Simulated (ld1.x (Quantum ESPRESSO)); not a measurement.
# Building the RRKJ potential for Zn (PBE, scalar-relativistic).

ld1.x (Quantum ESPRESSO) 7.5 was run on this input:

```
&input
   title='Zn', zed=30., rel=1, dft='PBE', iswitch=3,
   config='[Ar] 3d10 4s1.5 4p0',
   nld=3, rlderiv=2.70, eminld=-3.0, emaxld=5.0, deld=0.02
 /
 &inputp
   pseudotype=2, tm=.false., lloc=-2, rcloc=1.65,
   nlcc=.true., new_core_ps=.true.,
   file_pseudopw='Zn.UPF', file_wfcaegen='ae.wfc', file_wfcncgen='nc.wfc', file_beta='beta', file_chi='chi'
 /
3
4S  1  0   1.50   0.00  2.00  2.00  0.0
4P  2  1   0.00   0.00  2.50  2.50  0.0
3D  3  2  10.00   0.00  0.90  0.90  0.0
 &test
   configts(1)='3d10 4s1.5 4p0'
 /
```

Command:

```bash
ld1.x < Zn.in > Zn.out
```

Resulting log (shortened: banner, matrices, multipoles, cross overlaps and the repeated all-electron block are left out):

```
[... start of the log left out ...]

     s(1S/1S) =  1.000000  <r> =   0.0503  <r2> =    0.0034  r(max) =   0.0329
     s(2S/2S) =  1.000000  <r> =   0.2262  <r2> =    0.0604  r(max) =   0.1894
     s(2P/2P) =  1.000000  <r> =   0.1983  <r2> =    0.0482  r(max) =   0.1513
     s(3S/3S) =  1.000000  <r> =   0.6811  <r2> =    0.5363  r(max) =   0.5908
     s(3P/3P) =  1.000000  <r> =   0.7135  <r2> =    0.6018  r(max) =   0.5908
     s(3D/3D) =  1.000000  <r> =   0.9046  <r2> =    1.1050  r(max) =   0.5691
     s(4S/4S) =  1.000000  <r> =   2.5138  <r2> =    7.3450  r(max) =   2.0366
     s(4P/4P) =  1.000000  <r> =   3.5369  <r2> =   14.8208  r(max) =   2.7492

     ------------------------ End of All-electron run ------------------------

     --------------------- Generating NC pseudopotential ---------------------

      Generating local potential from pseudized AE potential:
      Matching radius rcloc =   1.6500
      Enforcing V''(0)=0 (lloc=-2)

      Local pseudo, rcloc= 1.647 Estimated cut-off energy=    11.82 Ry

      Computing core charge for nlcc:

       r > 0.33 : true rho core
      Core charge pseudized with two Bessel functions
      Integrated core pseudo-charge :  14.16

      Wfc   4S  rcut= 2.011  Estimated cut-off energy=       30.46 Ry
     l=   0 Node at 0.50854713
      This function has    1 nodes for 0 < r <    2.011

 %%%%%%%%%%%%%%%%%%%%%%%%%%%%%%%%%%%%%%%%%%%%%%%%%%%%%%%%%%%%%%%%%%%%%%%%%%%%%%
     Error in routine compute_phi (1):
     phi has nodes before r_c
 %%%%%%%%%%%%%%%%%%%%%%%%%%%%%%%%%%%%%%%%%%%%%%%%%%%%%%%%%%%%%%%%%%%%%%%%%%%%%%

     stopping ...
```

The run stopped because the RRKJ expansion in Bessel functions gave a pseudo-wave with a node inside its radius.

The run took about 0.1 s on one core of a shared server CPU.
